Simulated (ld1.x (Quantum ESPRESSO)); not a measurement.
**PBE ultrasoft dataset for Ni (Z = 28), non-relativistic all-electron reference.**

Input for ld1.x (Quantum ESPRESSO) 7.5:

```
&input
   title='Ni', zed=28., rel=0, dft='PBE', iswitch=3,
   config='[Ar] 3d8 4s2 4p0',
   nld=3, rlderiv=3.85, eminld=-3.0, emaxld=5.0, deld=0.02
 /
 &inputp
   pseudotype=3, tm=.true., lloc=-1, rcloc=2.30,
   nlcc=.true., new_core_ps=.true., rcore=0.70,
   which_augfun='PSQ', rmatch_augfun=0.60,
   file_pseudopw='Ni.UPF', file_wfcaegen='ae.wfc', file_wfcncgen='nc.wfc', file_beta='beta', file_chi='chi', file_wfcusgen='us.wfc'
 /
6
4S  1  0   2.00   0.00  1.55  1.90  0.0
4S  1  0   0.00   2.10  1.55  1.90  0.0
4P  2  1   0.00   0.00  3.05  3.55  0.0
4P  2  1   0.00   1.75  3.05  3.55  0.0
3D  3  2   8.00   0.00  0.65  0.90  0.0
3D  3  2   0.00  -0.25  0.65  0.90  0.0
 &test
   configts(1)='3d8 4s2 4p0'
 /
```

Command:

```bash
ld1.x < Ni.in > Ni.out
```

Output (shortened: banner, matrices, multipoles, cross overlaps and the repeated all-electron block are left out):

```
[... start of the log left out ...]
     s(3S/3S) =  1.000000  <r> =   0.7497  <r2> =    0.6494  r(max) =   0.6491
     s(3P/3P) =  1.000000  <r> =   0.7827  <r2> =    0.7235  r(max) =   0.6491
     s(3D/3D) =  1.000000  <r> =   1.0037  <r2> =    1.3653  r(max) =   0.6252
     s(4S/4S) =  1.000000  <r> =   2.8492  <r2> =    9.5075  r(max) =   2.2655
     s(4P/4P) =  1.000000  <r> =   4.3819  <r2> =   23.4145  r(max) =   3.1750

     ------------------------ End of All-electron run ------------------------

     --------------------- Generating US pseudopotential ---------------------

      Generating local potential from pseudized AE potential:
      Matching radius rcloc =   2.3000

      Local pseudo, rcloc= 2.323 Estimated cut-off energy=     4.49 Ry

      Computing core charge for nlcc:

       r > 0.71 : true rho core
      Core charge pseudized with two Bessel functions
      Integrated core pseudo-charge :   9.56
      Wfc-us  4S rcutus= 1.902  Estimated cut-off energy=    11.61 Ry
      Wfc-us  4S rcutus= 1.902  Estimated cut-off energy=    15.48 Ry
      Wfc-us  4P rcutus= 3.553  Estimated cut-off energy=     6.00 Ry
      Wfc-us  4P rcutus= 3.553  Estimated cut-off energy=    12.95 Ry
      Wfc-us  3D rcutus= 0.898  Estimated cut-off energy=   140.52 Ry
      Wfc-us  3D rcutus= 0.898  Estimated cut-off energy=   142.00 Ry

     Q pseudized with Bessel functions
     Expected ecutrho=    1085.3914 due to l1=  2   l2=  2

 %%%%%%%%%%%%%%%%%%%%%%%%%%%%%%%%%%%%%%%%%%%%%%%%%%%%%%%%%%%%%%%%%%%%%%%%%%%%%%
     Error in routine chargeps (1):
     negative rho
 %%%%%%%%%%%%%%%%%%%%%%%%%%%%%%%%%%%%%%%%%%%%%%%%%%%%%%%%%%%%%%%%%%%%%%%%%%%%%%

     stopping ...
```

The run stopped because the spherical valence density built from the smooth waves and the augmentation charge turned negative at some radius.

The run took about 0.12 s on one core of a shared server CPU.
